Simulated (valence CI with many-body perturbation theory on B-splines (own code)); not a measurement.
The numbers below are computed, except where a source is named.
Og104+: magnetic and hyperfine properties of the levels

Method: relativistic CI+MBPT: four valence electrons over a frozen Dirac-Fock core [Ne], a basis of 11 s, 11 p, 10 d, 8 f, 5 g, 2 h functions for each j, with the one-electron correlation potential Σ1 (screened to all orders), the two-electron term Σ2, the three-electron term Σ3, Breit, model QED; selected single and double excitations, second order for the rest, scaled by the run's own slope (own B-spline code, finite nucleus).

No measured spectrum was set against this ion. As an estimate, large intervals hold to a few tenths of a per cent, small ones and those within an open d or f shell to about a per cent. Among the levels kept, up to 900 cm⁻¹ of a level comes from second order outside the variational space, and about a tenth of that is noise between levels of different J, which matters for small intervals. The start configuration was taken from a lighter ion of the sequence.

A/g_I is the dipole constant over the nuclear g factor μ/I (μ in nuclear magnetons, uniformly magnetised nucleus), B/Q the quadrupole constant per barn. Both hold the static response of the core; the bare values leave it out. Large factors of s and p1/2 electrons are usually good to 5 to 10 %; those of open d and f shells near neutrality can be off by tens of per cent, and small factors of p3/2, d and f electrons come from cancelling terms and can be off by a factor of two or in sign, in half-filled shells by more. B is blank for J = 1/2, where it vanishes, and for nearly pure S terms. Energies count from the lowest level. Levels with J = 0 are left out.

Levels are named by their leading jj configuration (3d3/2^4 stands for four electrons in 3d with j = 3/2), which in mixed levels can hold well under half, so a name can repeat and another be missing. Letters in brackets count levels of one name in rising energy.

```
                         Level  E (eV)      g  A/g_I (MHz)  A/g_I bare  B/Q (MHz/b)  B/Q bare
        (3s^2 3p1/2 3p3/2) J=1  4073.3  1.468    -1.12e+07   -1.11e+07      1390000   1380000
        (3s^2 3p1/2 3p3/2) J=2  4085.8  1.124     1.35e+07    1.33e+07      2720000   2690000
        (3s 3p1/2^2 3p3/2) J=2  4400.5  1.456     2.65e+07    2.60e+07      2710000   2680000
        (3s 3p1/2^2 3p3/2) J=1  4443.9  1.058    -2.19e+07   -2.15e+07      1240000   1230000
        (3s^2 3p1/2 3d3/2) J=2  4470.5  0.728     1.32e+07    1.31e+07       577000    586000
        (3s^2 3p1/2 3d3/2) J=1  4568.1  0.867    -1.44e+07   -1.41e+07       488000    489000
        (3s 3p1/2^2 3d3/2) J=1  4809.0  0.458    -2.50e+07   -2.46e+07       259000    264000
        (3s 3p1/2^2 3d3/2) J=2  4824.3  1.064     2.62e+07    2.58e+07       516000    525000
        (3s^2 3p1/2 3d5/2) J=2  5200.2  1.258     -8070000    -7940000       378000    376000
        (3s^2 3p1/2 3d5/2) J=3  5205.8  1.072      8610000     8500000       434000    432000
        (3s 3p1/2^2 3d5/2) J=3  5528.6  1.298     1.74e+07    1.71e+07       423000    421000
        (3s 3p1/2^2 3d5/2) J=2  5558.4  1.028    -1.69e+07   -1.66e+07       346000    345000
            (3s^2 3p3/2^2) J=2  8182.4  1.294      1180000     1170000        61900     61200
    (3s 3p1/2 3p3/2^2) J=2 [a]  8453.1  1.499     1.23e+07    1.20e+07       169000    167000
        (3s 3p1/2 3p3/2^2) J=3  8488.4  1.282     2.57e+07    2.53e+07        89000     88400
    (3s 3p1/2 3p3/2^2) J=2 [b]  8531.5  1.084      4040000     3990000       -38700    -37900
    (3s 3p1/2 3p3/2^2) J=1 [a]  8536.3  1.239     1.55e+07    1.53e+07     -1750000  -1740000
    (3s 3p1/2 3p3/2^2) J=1 [b]  8558.0  1.291     2.34e+07    2.30e+07      1660000   1640000
        (3s^2 3p3/2 3d3/2) J=3  8620.7  1.038      1560000     1560000      3220000   3210000
        (3s^2 3p3/2 3d3/2) J=2  8637.2  1.027      -421000     -384000       -76200    -75400
        (3s^2 3p3/2 3d3/2) J=1  8638.8  1.085      2070000     2060000     -1400000  -1390000
(3s 3p1/2 3p3/2 3d3/2) J=2 [a]  8828.0  1.087      4440000     4390000      -130000   -128000
(3s 3p1/2 3p3/2 3d3/2) J=1 [a]  8842.8  1.053      7640000     7540000     -1250000  -1250000
(3s 3p1/2 3p3/2 3d3/2) J=3 [a]  8852.8  1.076     1.55e+07    1.53e+07      1290000   1280000
         (3p1/2^2 3p3/2^2) J=2  8874.3  1.212     1.08e+07    1.07e+07      -160000   -161000
    (3s 3p1/2 3p3/2 3d3/2) J=4  8884.3  1.097     1.99e+07    1.96e+07      3150000   3130000
(3s 3p1/2 3p3/2 3d3/2) J=2 [b]  8910.7  0.887     1.56e+07    1.54e+07     -1160000  -1150000
(3s 3p1/2 3p3/2 3d3/2) J=3 [b]  8926.4  0.986      8800000     8680000      1670000   1660000
(3s 3p1/2 3p3/2 3d3/2) J=1 [b]  8938.4  0.797     3.83e+07    3.77e+07       598000    597000
(3s 3p1/2 3p3/2 3d3/2) J=3 [c]  8942.1  1.137     1.00e+07     9880000      2840000   2820000
(3s 3p1/2 3p3/2 3d3/2) J=1 [c]  8944.9  1.532     4.09e+07    4.02e+07       959000    951000
(3s 3p1/2 3p3/2 3d3/2) J=2 [c]  8951.8  1.249      8610000     8470000      1530000   1510000
(3s 3p1/2 3p3/2 3d3/2) J=2 [d]  8995.8  0.985     -7400000    -7250000       586000    588000
(3s 3p1/2 3p3/2 3d3/2) J=1 [d]  9001.7  0.997     -7370000    -7220000     -1060000  -1060000
```

Run time: the run behind this needed 2.1 min of wall time on one thread of Arm Neoverse V1. The host was shared, so the time is rough.
